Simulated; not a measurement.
An input meant for Cd₇H₂₀S₇ (charge 0, triplet; with a point charge).

```yaml
crystal:
  periodic: [false, false, false]
  atoms:
    - {symbol: Cd, position_ang: [0.732577, -3.591300, 0.309728]}
    - {symbol: Cd, position_ang: [-1.695431, 0.351017, -0.930304]}
    - {symbol: Cd, position_ang: [2.291864, -1.780313, -2.175179]}
    - {symbol: Cd, position_ang: [-2.540728, -1.467696, 2.510495]}
    - {symbol: Cd, position_ang: [0.231863, -0.512919, 3.670951]}
    - {symbol: Cd, position_ang: [1.117196, 2.333874, 0.994621]}
    - {symbol: Cd, position_ang: [3.809238, -0.369152, 0.229651]}
    - {symbol: S, position_ang: [-4.579978, 0.764204, -0.086233]}
    - {symbol: S, position_ang: [-1.555574, -2.045415, 0.054705]}
    - {symbol: S, position_ang: [1.783540, -1.570465, 1.785779]}
    - {symbol: S, position_ang: [0.838946, 2.027434, -4.302531]}
    - {symbol: S, position_ang: [-0.284661, 3.978711, -0.970407]}
    - {symbol: S, position_ang: [1.221683, 0.493239, -0.811113]}
    - {symbol: S, position_ang: [-1.162401, 1.037654, 1.696364]}
    - {symbol: H, position_ang: [1.416418, -3.140961, -1.344355]}
    - {symbol: H, position_ang: [0.438256, -5.053996, 1.109489]}
    - {symbol: H, position_ang: [-1.917565, 1.209707, -2.378782]}
    - {symbol: H, position_ang: [2.296190, -1.163687, -3.766681]}
    - {symbol: H, position_ang: [-4.222361, -1.243394, 2.478703]}
    - {symbol: h, position_ang: [-1.105268, -1.864159, 3.509439]}
    - {symbol: H, position_ang: [0.804673, 0.377968, 4.980433]}
    - {symbol: H, position_ang: [1.975360, 3.359001, 2.006945]}
    - {symbol: H, position_ang: [3.823515, -1.688244, -0.990358]}
    - {symbol: H, position_ang: [4.580348, 0.862451, 1.070450]}
    - {symbol: H, position_ang: [-5.137390, -0.159954, -0.899585]}
    - {symbol: H, position_ang: [-4.582697, -0.077322, 0.987982]}
    - {symbol: H, position_ang: [-2.505250, -2.775108, -0.571727]}
    - {symbol: H, position_ang: [2.506621, -2.309430, 2.658535]}
    - {symbol: H, position_ang: [-0.364569, 1.507474, -3.951214]}
    - {symbol: H, position_ang: [1.449865, 0.816542, -4.209512]}
    - {symbol: H, position_ang: [0.260409, 3.423401, -2.087401]}
    - {symbol: H, position_ang: [0.612294, 4.991028, -0.946281]}
    - {symbol: H, position_ang: [1.381208, 1.281360, -1.908736]}
    - {symbol: H, position_ang: [-1.918182, 1.998470, 2.276153]}
basis:
  gaussian: {orbitals: def2-SVPD, fitting: {mean_field: def2-universal-jkfit}, point_charges: [{charge: -1.00, position_ang: [7.580, -0.661, 0.045]}]}
magnetization: {spin_polarized: true, initial_magnetization: 2}
hamiltonian: {xc: {name: r2SCANh}, dispersion: d3bj, pseudopotentials: {relativity: scalar}}
scf: {lower_state_search: light}
```

```sh
$ dft run in.yaml --threads 2 --pin off --events-out ev --progress --plain --max-ram 32768MiB --backend cuda --devices 0, --max-vram 18GiB
```

Task: Predict how the program answers.

Result: The input was rejected before any iteration. An element symbol is wrong.
```
Error: YAML parse error: error: line 23 column 16: `h` is not an element symbol (H … Og, case-exact)
21 |     - {symbol: H, position_ang: [2.296190, -1.163687, -3.766681]}
22 |     - {symbol: H, position_ang: [-4.222361, -1.243394, 2.478703]}
23 |     - {symbol: h, position_ang: [-1.105268, -1.864159, 3.509439]}
24 |     - {symbol: H, position_ang: [0.804673, 0.377968, 4.980433]}
25 |     - {symbol: H, position_ang: [1.975360, 3.359001, 2.006945]}
```

Cost: the run behind this (34 atoms in its input) lasted 0.05 s of wall time on one NVIDIA H100 GPU, with 2 threads of AMD EPYC 7R13. The host and GPU were shared, so the time is rough. The program was a development build.
